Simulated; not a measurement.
Species: the astatine ion At3+. Configuration: [Xe] 4f14 5d9.75 6s2 6p2.25 (fractional occupations, a model configuration).

All-electron calculation, scalar-relativistic Kohn-Sham, BLYP, spin-polarised, spherical densities, finite nucleus; open shells are filled with parallel spins first (spin-orbit coupling, left out, can overturn this in heavy ions); Fermi nuclear charge, rms radius 5.5391 fm. Program: a radial shooting solver on a logarithmic mesh with Libxc functionals.

Energy parts (eV):
| part | energy |
|---|---|
| total | -622016.10 |
| kinetic | 710139.80 |
| electron-nucleus | -1555533.49 |
| Hartree | 234564.82 |
| exchange-correlation | -11187.23 |

Orbitals (lengths in bohr, moments of r in powers of bohr; r(90%) holds 90 % of the orbital's charge):
| orbital | occ. | eigenvalue (eV) | r(90%) |
|---|---|---|---|
| 1s up | 1 | -95898.04 | 0.0281 |
| 1s down | 1 | -95897.98 | 0.0281 |
| 2s up | 1 | -17413.68 | 0.100 |
| 2s down | 1 | -17413.62 | 0.100 |
| 2p up | 3 | -14822.24 | 0.0961 |
| 2p down | 3 | -14822.17 | 0.0961 |
| 3s up | 1 | -4272.903 | 0.243 |
| 3s down | 1 | -4272.853 | 0.243 |
| 3p up | 3 | -3537.318 | 0.252 |
| 3p down | 3 | -3537.263 | 0.252 |
| 3d up | 5 | -2819.516 | 0.237 |
| 3d down | 5 | -2819.453 | 0.237 |
| 4s up | 1 | -1030.487 | 0.520 |
| 4s down | 1 | -1030.393 | 0.520 |
| 4p up | 3 | -789.4664 | 0.562 |
| 4p down | 3 | -789.3720 | 0.562 |
| 4d up | 5 | -520.6027 | 0.603 |
| 4d down | 5 | -520.4962 | 0.603 |
| 4f up | 7 | -226.4402 | 0.657 |
| 4f down | 7 | -226.3193 | 0.657 |
| 5s up | 1 | -218.1354 | 1.12 |
| 5s down | 1 | -217.7922 | 1.12 |
| 5p up | 3 | -148.4212 | 1.28 |
| 5p down | 3 | -148.0499 | 1.28 |
| 5d up | 5 | -70.8342 | 1.65 |
| 5d down | 4.75 | -70.2841 | 1.64 |
| 6s up | 1 | -48.4495 | 2.62 |
| 6s down | 1 | -46.9324 | 2.62 |
| 6p up | 2.25 | -33.3917 | 3.20 |
| 6p down | 0 | -31.7768 | 3.25 |

The highest occupied level is 6p up at -33.392 eV. The density falls to 0.001 e/bohr^3 at r = 3.78 bohr.

Run time: the calculation behind this took 0.4 s on one thread (processor not recorded).
